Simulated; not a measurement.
Bh5+, configuration [Rn] 5f14 6d2 (the NIST ground configuration). Method: Dirac Kohn-Sham, PBE, spin-unpolarised, spherical densities, point nucleus; open shells fill j = l - 1/2 first; computed with a radial shooting solver on a logarithmic mesh with Libxc functionals.

Normalised radial functions P(r) = r R(r) (large component), r in bohr:

| r | 6p3/2 | 6d3/2 | 6d5/2 |
|---|---|---|---|
| 0.001544 | 0.0053 | 0.0002 | 0.0000 |
| 0.002436 | 0.0116 | 0.0005 | 0.0001 |
| 0.003813 | 0.0246 | 0.0012 | 0.0005 |
| 0.005968 | 0.0496 | 0.0033 | 0.0017 |
| 0.009341 | 0.0930 | 0.0090 | 0.0055 |
| 0.01462 | 0.1542 | 0.0238 | 0.0168 |
| 0.02288 | 0.2045 | 0.0589 | 0.0462 |
| 0.03582 | 0.1625 | 0.1256 | 0.1072 |
| 0.05606 | -0.0519 | 0.2021 | 0.1872 |
| 0.08774 | -0.2752 | 0.1746 | 0.1836 |
| 0.1373 | -0.0486 | -0.0811 | -0.0452 |
| 0.215 | 0.3813 | -0.2892 | -0.2810 |
| 0.3364 | -0.0912 | 0.0745 | 0.0228 |
| 0.5266 | -0.5252 | 0.4301 | 0.4221 |
| 0.8242 | 0.4518 | -0.1483 | -0.0648 |
| 1.29 | 1.0278 | -0.8327 | -0.7781 |
| 2.019 | 0.4961 | -0.7150 | -0.7432 |
| 3.16 | 0.0685 | -0.2259 | -0.2592 |
| 4.946 | 0.0016 | -0.0183 | -0.0237 |

6p3/2: eigenvalue -91.552 eV, 4 radial nodes at r = 0.0515, 0.143, 0.321, 0.697 bohr, <r> = 1.36 bohr, 90 % of the charge inside 1.93 bohr. 6d3/2: eigenvalue -55.455 eV, 3 radial nodes at r = 0.123, 0.317, 0.763 bohr, <r> = 1.71 bohr, 90 % of the charge inside 2.49 bohr. 6d5/2 (empty): eigenvalue -52.849 eV, 3 radial nodes at r = 0.129, 0.330, 0.796 bohr, <r> = 1.79 bohr, 90 % of the charge inside 2.60 bohr.

Run time: the run behind this took 0.25 s (wall time) on one thread (processor not recorded).
